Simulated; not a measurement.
Values are calculated unless marked as measured or tabulated.
Bk66+, 31 electrons, occupied as [Ar] 3d10 4s2 4p1.

Code: a radial shooting solver on a logarithmic mesh with Libxc functionals. Model: scalar-relativistic Kohn-Sham, r2SCAN, spin-polarised, spherical densities, finite nucleus; open shells are filled with parallel spins first (spin-orbit coupling, left out, can overturn this in heavy ions); meta-GGA in the generalised Kohn-Sham scheme; Fermi nuclear charge, rms radius 5.82 fm (estimated from 0.836 A^(1/3) + 0.57 fm).

Energy parts (eV):
part                       energy
total                  -766144.38
kinetic                 940949.53
electron-nucleus      -1813531.48
Hartree                 115997.29
exchange-correlation     -9559.73

Orbitals (lengths in bohr, moments of r in powers of bohr; r(max) is where P^2 peaks; r(90%) holds 90 % of the orbital's charge):
orbital,occ.,eigenvalue (eV),r(max),r(90%)
1s up,1,-136483.1,0.007358,0.0235
1s down,1,-136480.5,0.007358,0.0235
2s up,1,-29481.08,0.04438,0.0826
2s down,1,-29480.39,0.04438,0.0826
2p up,3,-24802.49,0.03850,0.0817
2p down,3,-24800.87,0.03851,0.0817
3s up,1,-10500.58,0.1250,0.197
3s down,1,-10499.11,0.1250,0.197
3p up,3,-9195.092,0.1285,0.206
3p down,3,-9193.304,0.1286,0.206
3d up,5,-8198.202,0.1049,0.193
3d down,5,-8196.274,0.1050,0.193
4s up,1,-5183.105,0.2627,0.374
4s down,1,-5169.830,0.2626,0.374
4p up,1,-4691.249,0.2767,0.395
4p down,0,-4677.526,0.2766,0.395

The highest occupied level is 4p up at -4691.2 eV. For comparison, the ionisation energy in NIST's Atomic Spectra Database is 5040 eV (theoretical). In exact Kohn-Sham theory the highest level is minus the ionisation energy, but local and semilocal functionals leave it too shallow, through self-interaction and a potential that decays too fast; potentials with the right tail come closer. Spin moment in Bohr magnetons: 1. The spin density at the nucleus is -172.3 e/bohr^3 (1s -116.4, 2s 59.6, 3s 89.1, 4s -204.6).

Time and hardware: the run behind this took 0.19 s of wall time on one thread (processor not recorded).
